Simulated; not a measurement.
## Which is lower?

Two relaxed structures of C$_{2}$H$_{2}$BO (charge -1), singlet (PBE0-D4/def2-TZVPD; forces vanish, vibrations not checked).

A:

```tsv
atom	x (Å)	y (Å)	z (Å)
O1	-1.6725	-0.9461	0.7954
B2	0.7408	0.2426	0.4698
C3	-0.6408	-0.3804	0.3883
C4	-0.0282	0.1499	-0.7593
H5	1.7609	0.6011	1.0033
H6	-0.2153	0.2917	-1.8245
```

B:

```json
{"atom": "O1", "x (Å)": "0.8803", "y (Å)": "-0.9946", "z (Å)": "2.5916"}
{"atom": "B2", "x (Å)": "0.4377", "y (Å)": "-0.0439", "z (Å)": "0.2160"}
{"atom": "C3", "x (Å)": "0.7340", "y (Å)": "-0.5474", "z (Å)": "1.4869"}
{"atom": "C4", "x (Å)": "0.4449", "y (Å)": "0.5054", "z (Å)": "-1.1034"}
{"atom": "H5", "x (Å)": "1.3568", "y (Å)": "0.8016", "z (Å)": "-1.6299"}
{"atom": "H6", "x (Å)": "-0.4538", "y (Å)": "0.6777", "z (Å)": "-1.7006"}
```

Basis: def2-TZVPPD; cores frozen in the correlated methods. B3LYP uses VWN-RPA correlation.

(1) Which structure is lower at CCSD(T), and by how much? (Judge from chemistry; the value comes from the calculation.)

No T1 diagnostic of these runs exceeds 0.023. The restricted Hartree–Fock reference is unstable towards an unrestricted one at one or more of these structures.

Answers

(1) By the calculation: A, by 0.600 eV (electronic energy, against the other). By their contacts, A is C₂H₂BO ([O][C]1[BH][CH]1), total charge -1 and B is C₂H₂BO ([CH2][B][C][O]), total charge -1.

All methods give the same order:

```
   method  E(B) − E(A) (eV)
   PBE-D4             0.579
r2SCAN-D4             0.636
  PBE0-D4             0.766
 B3LYP-D4             0.532
  wB97M-V             0.742
       HF             0.819
      MP2             0.802
     CCSD             0.664
  CCSD(T)             0.600
```

Labels in which every atom is bracketed show which atoms are joined, not bond orders.

For scale, one of the runs: CCSD(T)/def2-TZVPPD, 185 basis functions, launched by `dft run in.yaml --threads 2 --pin off --events-out ev --progress --plain --max-ram 4352MiB`. The run took 46 s on 2 CPU threads of an Arm Neoverse V2 (shared host), with 2 GiB of host memory at its peak.
